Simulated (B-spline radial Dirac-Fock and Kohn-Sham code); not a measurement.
# Cm: input and output of one calculation

ΔSCF core binding energies without Breit or QED terms, calculated with a radial finite-basis atomic code.

Input (task.json):

```json
{"items": [{"Z": 96, "q": 0, "cfg": [[1, 0, 2], [2, 0, 2], [2, 1, 6], [3, 0, 2], [3, 1, 6], [3, 2, 10], [4, 0, 2], [4, 1, 6], [4, 2, 10], [4, 3, 14], [5, 0, 2], [5, 1, 6], [5, 2, 10], [5, 3, 7], [6, 0, 2], [6, 1, 6], [6, 2, 1], [7, 0, 2]], "A": 247, "rrms": 5.8153, "do": "settings", "holes": ["K", "L3", "M5"],
  "settings": [{"rel": "dirac", "method": "hf", "nuc": "gauss", "radius_factor": 1.0, "rmax": 45.0, "h": 0.3, "order": 8, "points": 10, "c_factor": 1.0, "maxit": 60, "damp": 0.5, "ndamp": 3, "tol": 1e-08}]}]}
```

Command: `python xray2_run.py task.json out`

Ground-state iterations:

```
iter   energy (Ha)        error
   1   -31302.67947914  4.37e+00
   2   -31315.65831803  6.44e-01
   3   -31323.76737983  2.05e-01
   4   -31324.58877181  8.37e-02
   5   -31324.72732111  2.80e-02
   6   -31324.75154420  1.13e-02
   7   -31324.75427245  3.20e-03
   8   -31324.75498230  1.87e-03
   9   -31324.75516513  3.34e-04
  10   -31324.75517276  6.19e-05
  11   -31324.75517310  7.36e-06
  12   -31324.75517310  9.26e-07
```

The ground state converged in 12 iterations, with total energy -31324.75517 Ha, virial ratio 1.79872 and highest orbital energy -4.81 eV. ΔSCF binding energies: K (1s) 129096.9 eV, L3 (2p3/2) 19045.6 eV, M5 (3d5/2) 4027.3 eV.
